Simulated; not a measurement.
Species: Pa V. Configuration: [Rn] 5f1. Method: scalar-relativistic Kohn-Sham, r2SCAN, spin-polarised, spherical densities, finite nucleus; open shells are filled with parallel spins first (spin-orbit coupling, left out, can overturn this in heavy ions); meta-GGA in the generalised Kohn-Sham scheme; Fermi nuclear charge, rms radius 5.6995 fm; computed with a radial shooting solver on a logarithmic mesh with Libxc functionals.

X-ray form factor f0, the Fourier transform of the density (f0(0) = 87):

sin(theta)/lambda (1/angstrom)  f0 (electrons)
0.05                                    86.139
0.1                                     83.726
0.15                                    80.192
0.2                                     76.073
0.25                                    71.836
0.3                                     67.791
0.4                                     60.706
0.5                                     54.817
0.6                                     49.727
0.8                                     41.299
1                                       34.863
1.25                                    28.696
1.5                                     23.826
2                                       17.316

Run time: the run behind this needed 0.36 s (wall time) on one thread (processor not recorded).
